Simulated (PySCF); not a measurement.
Dipole response of At⁻ (astatine, charge -1)

[Rn], closed-shell 1S. Calculation: PySCF 2.14, in aug-cc-pVQZ-PP with ECP60MDF (7s7p5d3f2g, 92 functions); scalar relativity through the core potential. Coupled (time-dependent) response in atomic units; α is the mean over directions.

```csv
method,mean α (bohr³),C₆ (like pair),S(−4)
UHF,73.73,1154,1361
PBE,89.11,1454,2337
PBE0,81.79,1308,1832
B3LYP,84.49,1354,2042
TPSS,85.89,1405,2051
```

S(−4) is the Cauchy moment in α(ω) = α(0) + S(−4) ω² + …

α(iu) at PBE:

| u (hartree) | α(iu) (bohr³) |
| --- | --- |
| 0 | 89.11 |
| 0.0500 | 83.83 |
| 0.100 | 72.44 |
| 0.200 | 50.60 |
| 0.300 | 35.93 |
| 0.500 | 20.46 |
| 0.750 | 12.10 |
| 1.00 | 8.134 |
| 1.50 | 4.583 |
| 2.00 | 3.035 |
| 3.00 | 1.665 |
| 5.00 | 0.7316 |

A single London oscillator, α(iu) = α/(1 + u²/ω²), gives C₆ = (3/4) ω α². Matching the computed C₆ needs ω = 4 × 1454 / (3 × 89.11²) = 0.244 hartree.

For an ion, C₆ is the dispersion term alone; charge-induced terms of lower order in 1/R come first.

Energies and moments cover only the electrons outside the core potential. Spin-orbit coupling, which splits the p, d and f shells strongly at this Z, is absent.
